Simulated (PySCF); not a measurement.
## Stationary points of [ThH3]+

These are results of PBE0 in PySCF with Th Stuttgart RSC 1997 with ECP60, H def2-TZVP; scalar-relativistic core potentials, no spin–orbit coupling; density-fitted integrals, not measurements.

Relaxations began from a few typed shapes. The search is not exhaustive: other isomers or separated fragments can lie lower, and high-lying points may rest on an excited occupation.

```csv
spin,group,bonds,angles,imaginary modes (cm⁻¹),ΔE (kJ/mol),ΔE with ZPE (kJ/mol)
singlet,C3v,Th–H 1.985 Å (×3),H–Th–H 103.7° (×3),none,0.0,0.0
singlet,C2v,"Th–H 1.932 Å, Th–H 1.967 Å (×2)","H–Th–H 64.3° (×2), H–Th–H 128.7°",520i,75.5,–
```

The lowest minimum found is the singlet C3v: Th–H 1.985 Å (×3); H–Th–H 103.7° (×3).

Formally Th is in oxidation state +4, with 0 electrons left for the f, d and s shells; the Mulliken f population is 0.36.

For the lowest minimum: stability towards spin polarisation was not tested. No spin–orbit coupling is included, which matters more the heavier the element.

Cost: of two timed runs behind this (inputs of 4 atoms), the shorter took 23 s of wall time and the longer 61 s, on 2 to 4 threads of Arm Neoverse N1 (where recorded). Some hosts were shared, so the times are rough.
